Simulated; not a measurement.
The numbers below are computed, except where a source is named.
Question: Fr34+, 53 electrons, occupied as [Kr] 4d10 4f7 (the NIST ground configuration). Level of theory: non-relativistic Kohn-Sham, LB94 model potential, spin-polarised, spherical densities, point nucleus; open shells are filled with parallel spins first (spin-orbit coupling, left out, can overturn this in heavy ions); relativity is left out, which matters for an element this heavy (a radial shooting solver on a logarithmic mesh with Libxc functionals). Some entries of the table are withheld. Estimate them.

orbital,occ.,eigenvalue (hartree),r(max) (bohr),<r> (bohr)
1s down,1,-3338.430,0.01154,0.01738
1s up,1,-3338.430,0.01154,0.01738
2s down,1,-608.8682,0.06252,0.07286
2s up,1,-608.8510,0.06252,0.07286
2p down,3,-589.6439,0.04841,0.06146
2p up,3,-589.6317,0.04840,0.06146
3s up,1,-183.0583,0.1694,0.1815
3s down,1,-182.9538,0.1693,0.1813
3p up,3,-173.7710,0.1589,0.1723
3p down,3,-173.6886,0.1588,0.1721
3d up,5,-156.3989,0.1241,0.1497
3d down,5,-156.3646,0.1240,0.1495
4s up,1,-73.78704,0.3648,0.3779
4s down,1,-73.35907,0.3651,0.3787
4p up,3,-69.56327,0.3609,0.3760
4p down,3,-69.13221,0.3612,0.3768
4d up,5,-61.79152,0.3464,(1)
4d down,5,-61.35371,0.3468,(2)
4f up,7,-51.44988,0.2885,0.3444
4f down,0,-51.03304,0.2877,0.3448

Answer: 
(1) 4d up <r> (bohr): 0.3682
(2) 4d down <r> (bohr): 0.3692

Timing: the run behind this took 0.27 s on one thread (processor not recorded).
